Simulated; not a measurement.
C₃H₈F₃NTi⁺, that is Ti(NMeEt)F3 with one electron fewer. The state is a doublet with charge 1. Geometry PBE0-D4/def2-SVP, that of the neutral singlet; atoms count from 1.

```xyz
16

Ti    1.118   -0.675   -1.570
N    -0.261   -0.206   -0.458
C    -1.490    0.462   -0.801
C    -0.027   -0.512    0.943
C     0.342    0.700    1.785
H    -2.366   -0.136   -0.490
H    -1.571    1.454   -0.321
H    -1.548    0.612   -1.889
H    -0.921   -1.020    1.352
H     0.784   -1.261    1.003
H     0.523    0.403    2.829
H     1.258    1.168    1.395
H    -0.458    1.454    1.787
F     2.545    0.179   -1.006
F     0.654   -0.230   -3.192
F     1.419   -2.391   -1.367
```

Q: Estimate the Mulliken populations from the PBE0/def2-TZVP orbitals of the program.

A: 
```csv
atom,charge (e),spin (α − β),d electrons
Ti1,1.56,0.02,1.98
N2,-0.19,0.77,–
C3,-0.33,-0.03,–
C4,-0.11,-0.03,–
C5,-0.40,0.08,–
H6,0.22,0.06,–
H7,0.22,0.06,–
H8,0.21,0.00,–
H9,0.20,0.04,–
H10,0.19,0.01,–
H11,0.20,0.00,–
H12,0.18,0.00,–
H13,0.16,0.00,–
F14,-0.37,0.02,–
F15,-0.37,0.00,–
F16,-0.37,0.02,–
```
Mulliken values depend strongly on the basis.

Q: Where does the spin sit?

A: Summed by element: Ti 0.02, N 0.77, C 0.01, H 0.17, F 0.04, of 1 unpaired in all. Largest on single atoms: N2 0.77, C5 0.08, H7 0.06.

Q: And the Mayer bond orders between heavy atoms (over 0.3)?

A: Ti1–N2 0.75 (1.83 Å); Ti1–F14 1.03 (1.76 Å); Ti1–F15 1.04 (1.74 Å); Ti1–F16 1.04 (1.75 Å); N2–C3 1.00 (1.44 Å); N2–C4 0.91 (1.45 Å); C4–C5 0.97 (1.52 Å).
